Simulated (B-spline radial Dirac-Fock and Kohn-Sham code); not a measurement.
# Auger parameter of mendelevium: the L3 level and its strongest L3-MM line

Model: multi-electron Dirac-Fock with separately optimised hole states, Breit and Lamb-shift corrections added in first order. Program: a radial B-spline solver. The modified Auger parameter α′ is the binding energy plus the kinetic energy of the Auger electron; it does not depend on the energy zero. For free ions it tends to fall with charge, since less charge screens the final holes.

| species | configuration | binding 2p3/2 (eV) | Auger line | kinetic (eV) | α′ (eV) |
| --- | --- | --- | --- | --- | --- |
| Md | [Rn] 5f13 7s2 | 21359.4 | M3M3 J=2 | 10140.2 | 31499.6 |
| Md⁺ | [Rn] 5f13 7s1 | 21366.8 | M3M3 J=2 | 10131.6 | 31498.3 |
| Md⁺ | [Rn] 5f14 | 21359.1 | M3M3 J=2 | 10141.3 | 31500.4 |
| Md⁺ | [Rn] 5f12 7s2 | 21375.3 | M3M3 J=2 | 10121.1 | 31496.4 |
| Md²⁺ | [Rn] 5f13 | 21375.2 | M3M3 J=2 | 10122.1 | 31497.3 |
| Md²⁺ (Watson 1.6 Å) | [Rn] 5f13 | 21357.4 | M3M3 J=2 | 10140.0 | 31497.5 |
| Md²⁺ (Watson 3 Å) | [Rn] 5f13 | 21365.6 | M3M3 J=2 | 10131.7 | 31497.3 |
| Md³⁺ | [Rn] 5f12 | 21393.4 | M3M3 J=2 | 10101.1 | 31494.5 |
| Md³⁺ | [Rn] 5f11 7p1 | 21404.4 | M3M3 J=2 | 10088.3 | 31492.7 |
| Md³⁺ (Watson 2.4 Å) | [Rn] 5f12 | 21375.4 | M3M3 J=2 | 10119.1 | 31494.5 |
| Md⁴⁺ | [Rn] 5f11 | 21413.2 | M3M3 J=2 | 10078.7 | 31491.9 |
| Md⁵⁺ | [Rn] 5f10 | 21434.5 | M3M3 J=2 | 10054.8 | 31489.3 |
| Md⁶⁺ | [Rn] 5f9 | 21457.2 | M3M3 J=2 | 10029.6 | 31486.8 |
| Md⁷⁺ | [Rn] 5f8 | 21481.2 | M3M3 J=2 | 10003.2 | 31484.4 |

Values without a named source are computed, but for edge energies of neutral atoms, which are taken from tables.

Run times: 4 of the runs behind this took 49 s to 1.7 min of wall time each, on one thread of various AMD EPYC, Arm Neoverse and Intel Xeon processors. The hosts were shared with other jobs, which can slow a run.
